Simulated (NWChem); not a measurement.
Species: GaH2SCl2F; SMILES of its parts S.[F][Ga]([Cl])[Cl]

```xyz
7

Ga     0.0071     0.2738     0.2998
F     -0.0062    -0.2083     2.0081
Cl    -1.8538     1.0346    -0.4894
Cl     1.9054     0.9373    -0.4878
S     -0.0551    -2.1341    -0.5757
H      0.9156    -2.5378     0.2945
H     -1.0466    -2.4865     0.2933
```
Atoms are numbered in this order, from 1.

This is a stationary point of PBE-D3(BJ)/def2-SVP (NWChem), point group Cs. 

### Question
Is it a minimum? If not, what does it relax to?

### Answer
No. It has an imaginary frequency of 88i cm⁻¹. Following that mode (on a finer grid) lowers the energy by 0.6 kcal/mol and ends, with real frequencies alone, at point group C1:
```xyz
7

Ga    -0.1028     0.2146     0.2690
F     -0.2921    -0.2761     1.9708
Cl    -1.7791     1.2008    -0.6556
Cl     1.9282     0.6733    -0.3323
S     -0.2270    -2.2426    -0.4643
H      1.1373    -2.2914    -0.4866
H     -0.2729    -2.4868     0.8800
```
